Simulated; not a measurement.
The same group exchange along the group B, Al, Ga.

Program: an electronic-structure code. Geometries: PBE0-D4/def2-TZVP. ΔE: electronic, gas phase. CBS: MP2 limit from def2 TZ/QZ plus the TZ coupled-cluster correction, frozen cores. For Br, Ga outer-core shells are correlated without core-valence functions, which leaves a few kJ/mol of doubt a bond. Scalar relativity is left out up to krypton. Each species was taken in one conformer, which may not be the lowest.

Question: Order these by ΔE at CCSD(T)/CBS, lowest first. (Best estimate.)
A. `[OH][Al]([F])[Br]` + `Clc1ccsc1` → `[F][Al]([Cl])[Br]` + `Oc1ccsc1`
B. `OB(F)Br` + `Clc1ccsc1` → `FB(Cl)Br` + `Oc1ccsc1`
C. `[OH][Ga]([F])[Br]` + `Clc1ccsc1` → `[F][Ga]([Cl])[Br]` + `Oc1ccsc1`

Answer: C (-9.6 kcal/mol), A (-1.9 kcal/mol), B (+17.0 kcal/mol).

Largest T1 diagnostic: 0.013, for `Oc1ccsc1`.

Wall times of runs on species here: PBE0-D4/def2-TZVP vibrational analysis (8 runs), 33 s to 2.9 min each. They ran on 2 to 4 threads of various AMD EPYC and Intel Xeon processors (where recorded). Some shared hosts; development build.
